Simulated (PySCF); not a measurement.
## Two-dimensional NMR puzzle

Compound of formula C₇H₇F. Correlations simulated from computed shifts and the bond graph:

HSQC (one-bond C–H):
```tsv
δH	δC
7.49	136.5
7.19	130.1
7.09	122.3
7.05	117.9
2.43	24.3
```

COSY cross peaks (H two or three bonds apart, from the bond graph; peaks can be absent where the dihedral angle is near 90°):
```tsv
δH	δH
7.49	7.19
7.49	7.05
```

HMBC (two and three bonds, from the bond graph):
```tsv
δH	δC
7.49	173.6, 148.9, 130.1, 117.9
7.19	148.9, 136.5, 122.3, 117.9, 24.3
7.09	173.6, 148.9, 130.1, 117.9, 24.3
7.05	173.6, 136.5, 130.1, 122.3
2.43	148.9, 130.1, 122.3
```

Carbons without hydrogens: δ 173.6, 148.9.

[PySCF: structure optimised with PBE0-D3(BJ)/def2-TZVP; σ from GIAO-B97-2/pcSseg-2; single conformer; averaged over atoms made equivalent by symmetry, fast rotation or ring inversion; in vacuum; no relativistic terms]

References, each an isolated molecule treated in the same way: 1H (σref 31.64), 13C (σref 185.38) vs TMS.

Exchangeable hydrogens are left out of these lists.

**Question.** Assemble the structure.

**Answer.** `Cc1cccc(F)c1`.

Atoms are numbered as in `[CH3:1][c:2]1[cH:3][cH:4][cH:5][c:6]([F:7])[cH:8]1` (H(Xn): hydrogen on atom n).

- δC 173.6 is C6, an aromatic carbon bearing fluorine.
- δC 148.9 is C2, a substituted aromatic carbon.
- δC 136.5 is C4, an aromatic CH (δH 7.49).
- δC 130.1 is C3, an aromatic CH (δH 7.19).
- δC 122.3 is C8, an aromatic CH (δH 7.09).
- δC 117.9 is C5, an aromatic CH (δH 7.05).
- δC 24.3 is C1, a methyl carbon on an aromatic ring (δH 2.43).
- HMBC from δH 7.49 reaches the proton-free carbons C6, C2.
- HMBC from δH 7.19 reaches the proton-free carbon C2.
- HMBC from δH 7.09 reaches the proton-free carbons C6, C2.
- HMBC from δH 7.05 reaches the proton-free carbon C6.
- COSY links 7.49–7.19, 7.49–7.05.

This is the structure that produced the data.

Shifts are as computed. Against solution values, carbons near 30 ppm lie about +3 ppm off and those near 130 ppm about +7 ppm. Of 1211 compounds with measured shifts, 218 miss one by over three times the rms of a fit or turn the order of signals round; such compounds aren't used in these exercises.

Cost: the B97-2/pcSseg-2 NMR shielding run behind this (15 atoms in its input) took 33 s on 2 threads of Intel Xeon 6975P-C, with a peak memory of 2.6 GiB. The host was shared with other jobs.
